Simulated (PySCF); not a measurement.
Choosing a molecule for a target property.

All species are isolated and taken at one optimised geometry, non-relativistic unless stated; the electronic structure was computed with PySCF and density fitting.

Dipoles, sizes and rotational constants follow the conformer. The torsions of the flexible species, by atom-mapped SMILES:
- `[F:1][CH2:2]/[CH:3]=[CH:4]/[C@H:5]([Cl:6])[C:7]([F:8])([F:9])[F:10]`: F1–C2–C3–C4 0°, C3–C4–C5–Cl6 -113°, C4–C5–C7–F8 180°
- `[SiH3:1][CH2:2][O:3][SiH2:4][SiH2:5][SiH2:6][SiH3:7]`: Si1–C2–O3–Si4 -159°, C2–O3–Si4–Si5 180°, O3–Si4–Si5–Si6 20°, Si4–Si5–Si6–Si7 48°
- `[CH3:1][O:2][Si@@H:3]([C@@H:4]([CH3:5])[SiH3:6])[C:7]([F:8])([F:9])[F:10]`: C1–O2–Si3–C4 -166°, O2–Si3–C4–C5 -79°, O2–Si3–C7–F8 -42°
- `[F:1][CH2:2][c:3]1[cH:4][cH:5][s:6][c:7]1[Cl:8]`: F1–C2–C3–C4 -40°

(1) Wanted: HOMO energy between -8.5 eV and -8.3 eV (PBE0/pcSseg-1) and dipole moment below 4.5 D (PBE0/pcSseg-1), at GFN2-xTB geometries. Which candidate meets both?
A. `O=C1OC(=O)c2ccccc21`
B. `FC/C=C/[C@H](Cl)C(F)(F)F`
C. `[SiH3]CO[SiH2][SiH2][SiH2][SiH3]`
D. `N#Cc1c2C=CCc2ccc1`
E. `CO[Si@@H]([C@@H](C)[SiH3])C(F)(F)F`

(2) Wanted: HOMO–LUMO gap between 6 eV and 8 eV (PBE0/pcSseg-1) and smallest rotational constant above 0.66 GHz (GFN2-xTB), at GFN2-xTB geometries. Which candidate meets both?
A. `O=C1OC(=O)c2ccccc21`
B. `C[C@@H]([SiH3])[Si@@H](C(F)(F)F)OC`
C. `FCC1=C(Cl)SC=C1`
D. `FC/C=C/[C@H](Cl)C(F)(F)F`

## Answers

(1) E. Computed values:
| species | HOMO energy | dipole moment |
| --- | --- | --- |
| O=C1OC(=O)c2ccccc21 | -8.61 eV | 5.84 D |
| CO[Si@@H]([C@@H](C)[SiH3])C(F)(F)F | -8.43 eV | 2.38 D |
| FC/C=C/[C@H](Cl)C(F)(F)F | -8.22 eV | 3.79 D |
| [SiH3]CO[SiH2][SiH2][SiH2][SiH3] | -8.04 eV | 1.23 D |
| N#Cc1c2C=CCc2ccc1 | -6.94 eV | 5.26 D |

(2) C. Computed values:
```
                           species  HOMO–LUMO gap  smallest rotational constant
               O=C1OC(=O)c2ccccc21        5.82 eV                     0.722 GHz
                   FCC1=C(Cl)SC=C1        6.13 eV                     0.776 GHz
          FC/C=C/[C@H](Cl)C(F)(F)F        7.24 eV                     0.532 GHz
C[C@@H]([SiH3])[Si@@H](C(F)(F)F)OC        8.82 eV                     0.600 GHz
```

Time and hardware: 6 timed runs behind this (PBE0/pcSseg-1 NMR shielding; inputs of 12 to 21 atoms) needed 21 s to 2.8 min of wall time each (median 93 s), on one thread of various AMD EPYC, Arm Neoverse and Intel Xeon processors (where recorded). Some hosts were shared with other jobs, which can slow a run.
